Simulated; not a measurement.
Trial structure: [GeH3]+, start shape: trigonal planar.

```xyz
4

Ge     0.0000     0.0000     0.0000
H      1.5871     0.0000     0.0000
H     -0.7936     1.3745     0.0000
H     -0.7936    -1.3745     0.0000
```
Charge +1, spin multiplicity 1.

Question: Where does a relaxation with frozen-core CCSD(T)/def2-TZVP, restricted take it?

Answer: After 2 energy evaluations the energy has fallen by 11.21 kJ/mol and the intended bonds are there, in a shape that is trigonal planar. The end point (D3h): minimum.

Final geometry:
```xyz
4

Ge     0.0000     0.0000     0.0000
H      1.5189     0.0000     0.0000
H     -0.7595     1.3154     0.0000
H     -0.7595    -1.3154     0.0000
```

Bonds are judged by distance (1.2 times the sum of covalent radii, 1.32 for bridging hydrogen, 1.5 where pieces are held stiffly; atoms across a flat four-ring of two O, N, S or halogen bridges, and doubly bridged s-block atoms, are not joined).
